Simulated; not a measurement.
Reactions of C$_{2}$H$_{7}$InO$_{2}$ (`C[O][InH][O]C`).

Computed with an electronic-structure code on PBE0-D4/def2-TZVP structures; ΔE is electronic, products minus reactants. CCSD(T)/CBS is the MP2 limit (def2-TZVPP, def2-QZVPP) plus CCSD(T) − MP2 in def2-TZVPP, frozen cores. This one scheme is used for every species, atoms too. DFT in def2-TZVPP. B3LYP here is the variant with VWN-RPA as its local correlation; programs differ in this. No spin–orbit coupling; open shells (•) take unrestricted orbitals. Spin–orbit coupling would lower the free atoms: a little for Cl. def2 core potentials past Kr. For Ge, In, Sn outer-core shells are correlated without core-valence functions, so the limit isn't a true one: a few kJ/mol of doubt a bond, and 10 to 20 or more in all where bonds break to atoms. Scalar relativity is left out up to krypton. One conformer a species, not always the lowest.

```
                                                                             reaction  B3LYP-D4 (eV)  PBE-D4 (eV)  ωB97M-V (eV)  HF/CBS(def2) (eV)  CCSD(T)/CBS(def2) (eV)
        `C[O][InH][O]C` + `C[SiH]([GeH3])C#N` → `C[O][InH][C]#N` + `CO[SiH](C)[GeH3]`          -0.64        -0.54         -0.72              -0.82                   -0.64
`C[O][InH][O]C` + `C[O][SnH]([CH3])[NH2]` → `C[O][InH][CH3]` + `C[O][SnH]([NH2])[O]C`           0.04         0.05          0.03               0.03                    0.06
                `C[O][InH][O]C` + `[AlH2][SiH2]S` → `C[O][InH2]` + `C[O][AlH][SiH2]S`          -1.29        -1.24         -1.30              -1.25                   -1.19
                                        `C[O][InH][O]C` + Cl• → `C[O][In][O]C`• + HCl          -1.61        -1.82         -1.48              -0.98                   -1.45
```

Largest T1 diagnostic: 0.022, for `C[O][In][O]C`•.

Wall times of runs on species here (2 to 15 atoms): CCSD(T)/def2-QZVPP single point, 0.95 s on 2 threads; PBE0-D4/def2-TZVP vibrational analysis (10 runs), 1.5 s to 5.5 min each on 2 to 8 threads, plus one NVIDIA H100 GPU for one of the runs. They ran on various AMD EPYC and Arm Neoverse processors (where recorded). Some hosts and some GPUs were shared with other jobs. The program was a development build.
